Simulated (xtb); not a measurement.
xtb was given this input:
```
$ xtb mol.xyz --gfn 2 --chrg -1 --gbsa toluene --json

# file mol.xyz
5

O     -0.30337657     1.37094129     0.14916757
S     -0.22682072    -0.02602722    -0.35122204
O     -0.98528832    -0.96344190     0.49967529
O      1.51716200    -0.40113072    -0.00777511
H      1.80115449     0.36548603     0.49101065
```

Question: What does this run give for the HOMO-LUMO gap, total energy?

Answer: 
HOMO-LUMO gap: 5.51 eV
total energy: -16.283484 Ha
